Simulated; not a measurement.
Reactions of C$_{2}$H$_{7}$BFNS, SMILES `CSCB(N)F`.

Program: an electronic-structure code. Geometries: PBE0-D4/def2-TZVP. ΔE: electronic, gas phase. CBS: MP2 limit from def2 TZ/QZ plus the TZ coupled-cluster correction, frozen cores. This one scheme is used for every species, atoms too. Functionals use def2-TZVPP. No spin–orbit coupling; open shells (•) take unrestricted orbitals. Spin–orbit coupling would lower the free atoms: a little for B, C, F, S. def2 core potentials past Kr. Bonds to Sn are less sure, by a few kJ/mol each and by 10 to 20 or more in all where they break to atoms, as the def2 sets lack core-valence functions. One conformer a species, not always the lowest. Close contacts that the SMILES don't draw, and that count in the energies: Al···S 2.49 Å in `CSC[CH2][AlH2]`.

| reaction | r2SCAN-D4 (kJ/mol) | CCSD(T)/CBS(def2) (kJ/mol) |
| --- | --- | --- |
| `CSCB(N)F` + `[SnH4]` → `CS[CH2][SnH3]` + `NBF` | 33 | 20 |
| `CSCB(N)F` + `C[SiH2]O` → `C[SiH2]OB(N)F` + `CSC` | -119 | -116 |
| `CSCB(N)F` + `OF` → `NB(O)F` + `CSCF` | -439 | -445 |
| `CSCB(N)F` + `[CH3][SnH2][CH2][AlH2]` → `[CH3][SnH2][B](N)F` + `CSC[CH2][AlH2]` | 21 | 29 |
| `CSCB(N)F` → `[CH2]` (triplet) + `CSB(N)F` | 358 | 385 |
| `CSCB(N)F` + CH₃OH → `COB(N)F` + `CSC` | -114 | -110 |
| `CSCB(N)F` + H₂ → `CB(N)F` + CH₃SH | -62 | -62 |
| `CSCB(N)F` + `[SiH3]S` → `CSCS[SiH3]` + `NBF` | 52 | 50 |
| `CSCB(N)F` → B• + 2 C• + F• + 7 H• + N• + S• | 5113 | 5085 |
| `CSCB(N)F` → `CN(C)B(F)S` | -9 | -6 |

Largest T1 diagnostic: 0.014, for B•.

Wall times of runs on species here (2 to 14 atoms): PBE0-D4/def2-TZVPP single point (23 runs), 0.05 to 8.5 s each on 2 to 4 threads, plus one NVIDIA H100 GPU for 3 of the runs; PBE0-D4/def2-TZVP vibrational analysis (14 runs), 0.15 s to 3.1 min each on 2 to 4 threads. They ran on various AMD EPYC, Arm Neoverse and Intel Xeon processors (where recorded). Some hosts and some GPUs were shared, so the times are rough. The program was a development build.
